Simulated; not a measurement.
Cost and result up the ladder for TiHMe3 (C3H10Ti) (14 atoms). Charge 0, multiplicity 1. Geometry: PBE0-D4/def2-SVP.

```xyz
14

Ti   -0.393    0.148   -0.237
H    -1.767    0.695   -1.103
C    -0.857    0.092    1.749
H    -1.825    0.626    1.826
H    -0.109    0.608    2.374
H    -0.988   -0.944    2.105
C     1.135    1.460   -0.575
H     0.944    1.897   -1.573
H     2.122    0.969   -0.576
H     1.124    2.266    0.179
C     0.107   -1.704   -0.930
H     0.985   -1.652   -1.597
H    -0.773   -2.030   -1.518
H     0.295   -2.433   -0.124
```

The program on 4 threads of Arm Neoverse V1 on a shared host. Times are rough, and most runs start from the orbitals of an earlier one. ωB97X-V/def2-TZVP serves as the yardstick here, not as an exact answer. Differences are given only for rows in sets of like size (and for xTB, whose basis is part of the method), since another set adds its own error. Binding counts from free atoms at the same level (Ti triplet, H doublet, C triplet; other spins of the atoms weren't run), without zero-point energy or a counterpoise term.

The 6-31G sets use Cartesian d functions. B3LYP takes the VWN-RPA correlation. HSE06 is defined as in plane-wave codes, on full-range PBE exchange. Correlated methods freeze 8 core orbitals; core or outer-core shells of Ti are correlated, in sets that lack core-valence functions.

Correlated methods converge slowly with the basis.

```json
{"level": "HF/STO-3G", "functions": "43", "wall time": "0.2 s", "binding energy per atom (eV)": "3.93", "difference from ωB97X-V/def2-TZVP (eV)": "–"}
{"level": "HF/6-31G", "functions": "76", "wall time": "0.5 s", "binding energy per atom (eV)": "2.52", "difference from ωB97X-V/def2-TZVP (eV)": "–"}
{"level": "HF/def2-TZVP", "functions": "198", "wall time": "1.4 s", "binding energy per atom (eV)": "2.58", "difference from ωB97X-V/def2-TZVP (eV)": "-1.04"}
{"level": "PBE-D4/def2-SVP", "functions": "123", "wall time": "1.4 s", "binding energy per atom (eV)": "3.75", "difference from ωB97X-V/def2-TZVP (eV)": "–"}
{"level": "B3LYP-D4/6-31G", "functions": "76", "wall time": "1.4 s", "binding energy per atom (eV)": "3.64", "difference from ωB97X-V/def2-TZVP (eV)": "–"}
{"level": "PBE0-D4/def2-SVP", "functions": "123", "wall time": "1.6 s", "binding energy per atom (eV)": "3.65", "difference from ωB97X-V/def2-TZVP (eV)": "–"}
{"level": "PBE0-D4/def2-TZVP", "functions": "198", "wall time": "2.9 s", "binding energy per atom (eV)": "3.63", "difference from ωB97X-V/def2-TZVP (eV)": "0.01"}
{"level": "BHLYP-D4/def2-TZVP", "functions": "198", "wall time": "3 s", "binding energy per atom (eV)": "3.49", "difference from ωB97X-V/def2-TZVP (eV)": "-0.12"}
{"level": "HSE06-D4/def2-TZVP", "functions": "198", "wall time": "3 s", "binding energy per atom (eV)": "3.63", "difference from ωB97X-V/def2-TZVP (eV)": "0.02"}
{"level": "PBE0-D4/def2-TZVPD", "functions": "249", "wall time": "4 s", "binding energy per atom (eV)": "3.63", "difference from ωB97X-V/def2-TZVP (eV)": "0.01"}
{"level": "r2SCAN0-D4/def2-TZVP", "functions": "198", "wall time": "4.7 s", "binding energy per atom (eV)": "3.59", "difference from ωB97X-V/def2-TZVP (eV)": "-0.02"}
{"level": "ωB97X-V/def2-TZVP", "functions": "198", "wall time": "9 s", "binding energy per atom (eV)": "3.61", "difference from ωB97X-V/def2-TZVP (eV)": "0.00"}
{"level": "CCSD(T)/def2-TZVP", "functions": "198", "wall time": "84 s", "binding energy per atom (eV)": "3.50", "difference from ωB97X-V/def2-TZVP (eV)": "-0.11"}
```
